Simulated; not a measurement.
The numbers below are computed, except where a source is named.
Fm8+, 92 electrons, occupied as [Rn] 5f6.

Code: a radial shooting solver on a logarithmic mesh with Libxc functionals. Model: Dirac Kohn-Sham, PBE, spin-unpolarised, spherical densities, finite nucleus; open shells fill j = l - 1/2 first; Fermi nuclear charge, rms radius 5.89 fm (estimated from 0.836 A^(1/3) + 0.57 fm).

Energy parts (Ry):
| part | energy |
|---|---|
| total | -69730.3751 |
| kinetic | 89760.7089 |
| electron-nucleus | -183169.9354 |
| Hartree | 24789.6579 |
| exchange-correlation | -1110.8065 |

Orbitals (lengths in bohr, moments of r in powers of bohr):
orbital  occ.  eigenvalue (Ry)      <r^2>
1s1/2       2        -10456.66  0.0002052
2s1/2       2        -2025.701   0.002977
2p1/2       2        -1962.458   0.002005
2p3/2       4        -1532.817   0.003160
3s1/2       2        -532.0209    0.01934
3p1/2       2        -502.3895    0.01719
3p3/2       4        -401.2549    0.02321
3d3/2       4        -354.5384    0.01722
3d5/2       6        -335.1085    0.01880
4s1/2       2        -149.1208    0.08814
4p1/2       2        -135.2779    0.08685
4p3/2       4        -107.8011     0.1125
4d3/2       4        -85.92345     0.1095
4d5/2       6        -81.04329     0.1172
4f5/2       6        -52.23593     0.1059
4f7/2       8        -50.87888     0.1095
5s1/2       2        -41.76047     0.3577
5p1/2       2        -36.00734     0.3797
5p3/2       4        -28.79672     0.4882
5d3/2       4        -20.29452     0.5777
5d5/2       6        -19.19669     0.6186
6s1/2       2        -12.95849      1.493
6p1/2       2        -10.99133      1.717
5f5/2       6         -9.56421     0.9696
6p3/2       4         -9.40150      2.198
5f7/2       0         -9.36720      1.004

The highest occupied level is 6p3/2 at -127.91 eV. Summed over all electrons, <r^2> = 34.30 bohr^2, which gives a Langevin (diamagnetic) susceptibility term of -27.2 x 10^-6 cm^3/mol.

Run time: the calculation behind this took 0.2 s of wall time on one thread (processor not recorded).
